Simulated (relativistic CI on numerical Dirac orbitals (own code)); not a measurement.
## Cf⁴⁺ (5f8) in a crystal field

Calculated by Dirac-Coulomb-Breit CI, KLI orbitals optimised for each configuration, model QED (radiative potential, 1s self-energy scaled to tabulated hydrogen-like ionisation energies), one configuration in a parametric crystal field, unscaled Slater integrals (own radial code). With so little scaling, terms lie 10 to 35 % too far apart, which can change the order of excited levels.

Field parameters in Wybourne normalisation; cubic f-shell fields have B⁴₄ = √(5/14) B⁴₀ and B⁶₄ = −√(7/2) B⁶₀. The field is a parameter set, without covalency.

S and J are read from ⟨S²⟩ = S(S + 1) and ⟨J²⟩ = J(J + 1) of each level; they are not fictitious spins.

Oh, B40 = 6340, B60 = 850 cm⁻¹, the lowest 16 levels:

| E (cm⁻¹) | Degeneracy | Irrep | S | J |
| --- | --- | --- | --- | --- |
| 0.0 | 1 | A1 | 2.79 | 5.96 |
| 130 | 3 | T1 | 2.79 | 5.96 |
| 282 | 3 | T2 | 2.79 | 5.96 |
| 963 | 1 | A2 | 2.79 | 5.97 |
| 1152 | 3 | T2 | 2.78 | 5.96 |
| 1217 | 2 | E | 2.78 | 5.96 |
| 5619 | 3 | T1 | 2.83 | 4.89 |
| 6020 | 1 | A1 | 2.60 | 4.01 |
| 6080 | 3 | T1 | 2.66 | 4.24 |
| 6087 | 2 | E | 2.66 | 4.23 |
| 6302 | 3 | T2 | 2.85 | 4.95 |
| 6680 | 2 | E | 2.79 | 4.78 |
| 6683 | 3 | T1 | 2.82 | 4.77 |
| 7142 | 3 | T2 | 2.59 | 3.99 |
| 9471 | 3 | T2 | 2.73 | 2.85 |
| 9681 | 3 | T1 | 2.77 | 3.16 |

Oh, B40 = -10120, B60 = -2130 cm⁻¹, the lowest 10 levels:

```
E (cm⁻¹)  Degeneracy  Irrep     S     J
     0.0           2      E  2.80  5.93
    90.6           3     T2  2.80  5.93
     457           1     A2  2.78  5.91
    1103           3     T2  2.78  5.87
    1406           3     T1  2.77  5.84
    1701           1     A1  2.75  5.82
    5460           3     T2  2.61  3.99
    5492           3     T1  2.85  4.84
    5836           2      E  2.84  4.75
    7199           3     T2  2.84  5.02
```

The next free-ion level lies 5527 cm⁻¹ above the lowest; the field splits the ground level into components whose J stays near 6 as long as their spread is small against that gap.

Levels of this model without a field, named by their leading LS term: 7F_6 0, 7F_5 5527, 7F_4 5699, 7F_3 8928, 7F_2 9832, 7F_1 11342, 7F_0 11721, 5D_4 19608 cm⁻¹.
